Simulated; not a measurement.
Problem. Species: Hs II. Configuration: [Rn] 5f14 6d5 7s2. Calculated with a radial shooting solver on a logarithmic mesh with Libxc functionals: scalar-relativistic Kohn-Sham, BLYP, spin-polarised, spherical densities, finite nucleus; open shells are filled with parallel spins first (spin-orbit coupling, left out, can overturn this in heavy ions); Fermi nuclear charge, rms radius 5.97 fm (estimated from 0.836 A^(1/3) + 0.57 fm). Some entries of the table are withheld. Estimate them.

orbital,occ.,eigenvalue (hartree),r(max) (bohr)
1s down,1,-6399.775,0.005804
1s up,1,-6399.775,0.005804
2s up,1,-1279.957,0.03682
2s down,1,-1279.952,0.03682
2p up,3,-986.3685,0.03347
2p down,3,-986.3639,0.03347
3s up,1,-339.5557,0.1060
3s down,1,-339.5540,0.1060
3p up,3,-260.7643,0.1133
3p down,3,-260.7625,0.1133
3d up,5,-209.0736,0.09359
3d down,5,-209.0701,0.09359
4s up,1,-94.98798,0.2348
4s down,1,-94.98383,0.2348
4p up,3,-69.44870,0.2598
4p down,3,-69.44500,0.2598
4d up,5,-49.76052,0.2623
4d down,5,-49.75610,0.2623
4f up,7,-30.91790,0.2219
4f down,7,-30.91368,0.2219
5s up,1,-23.79798,0.4706
5s down,1,-23.78783,0.4706
5p up,3,-15.39630,0.5346
5p down,3,-15.38739,0.5346
5d up,5,-8.36890,0.5902
5d down,5,-8.36012,0.5903
6s up,1,-4.21321,0.9538
6s down,1,-4.17173,0.9511
6p up,3,-2.11226,1.163
6p down,3,-2.03608,1.155
5f up,7,-1.93324,0.6698
5f down,7,-1.91317,0.6694
7s up,1,(1),2.262
6d up,5,-0.54731,1.575
7s down,1,(2),2.310
6d down,0,-0.45636,1.571

Solution. 
(1) 7s up eigenvalue (hartree): -0.59726
(2) 7s down eigenvalue (hartree): -0.53007

Time and hardware: the run behind this took 0.51 s of wall time on one thread (processor not recorded).
